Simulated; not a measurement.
Reactions of `[CH3][Sn][Cl]`.

Gas-phase electronic energies from the program, PBE0-D4/def2-TZVP geometries. CCSD(T)/CBS is the MP2 limit (def2-TZVPP, def2-QZVPP) plus CCSD(T) − MP2 in def2-TZVPP, frozen cores. This one scheme is used for every species, atoms too. Open shells (•) are unrestricted, without spin–orbit coupling. Spin–orbit coupling would lower the free atoms: a little for C, Cl; strongly for Sn. Elements past krypton have def2 core potentials. For Br, Sn, Ti outer-core shells are correlated without core-valence functions, so the limit isn't a true one: a few kJ/mol of doubt a bond, and 10 to 20 or more in all where bonds break to atoms. Scalar relativity is left out up to krypton. Each species was taken in one conformer, which may not be the lowest.

| reaction | MP2/CBS(def2) (kcal/mol) | CCSD(T)/CBS(def2) (kcal/mol) |
| --- | --- | --- |
| `[CH3][Sn][Cl]` + H₂S → `[SH][Sn][Cl]` + CH₄ | -33.6 | -32.1 |
| `[CH3][Sn][Cl]` + H₂O → `[CH3][Sn][OH]` + HCl | 18.3 | 17.6 |
| `[CH3][Sn][Cl]` + HBr → `[CH3][Sn][Br]` + HCl | -4.2 | -3.9 |
| `[CH3][Sn][Cl]` + `CCSCN` → `C[CH2][Sn][Cl]` + `CSCN` | 2.8 | 2.7 |
| `[CH3][Sn][Cl]` + `C[SiH2]O[SiH3]` → `[SiH3][O][Sn][Cl]` + `C[SiH2]C` | -2.5 | -1.9 |
| `[CH3][Sn][Cl]` + `COC` → `C[O][Sn][CH3]` + `CCl` | 13.3 | 13.6 |
| `[CH3][Sn][Cl]` → C• + Cl• + 3 H• + Sn• | 467.7 | 463.5 |
| `[CH3][Sn][Cl]` + `[NH2][Ti]([NH2])([NH2])[NH2]` → `[CH3][Sn][NH2]` + `[NH2][Ti]([NH2])([NH2])[Cl]` | -5.8 | -4.5 |
| `[CH3][Sn][Cl]` + `C#C[Si](F)(Cl)Cl` → `[CH3][Sn][F]` + `C#C[Si](Cl)(Cl)Cl` | 19.4 | 20.0 |
| `[CH3][Sn][Cl]` + NH₃ → `[NH2][Sn][Cl]` + CH₄ | -20.0 | -19.2 |

Largest T1 diagnostic: 0.025, for `[NH2][Ti]([NH2])([NH2])[Cl]`.

Wall times of runs on species here (2 to 14 atoms): PBE0-D4/def2-TZVPP single point (26 runs), 0.2 to 21 s each on 2 to 4 threads, plus one NVIDIA H100 GPU for one of the runs; PBE0-D4/def2-TZVP vibrational analysis (24 runs), 0.8 s to 6.1 min each on 2 to 4 threads, plus one NVIDIA H100 GPU for 2 of the runs. They ran on various AMD EPYC and Arm Neoverse processors (where recorded). Some hosts and some GPUs were shared with other jobs. The program was a development build.
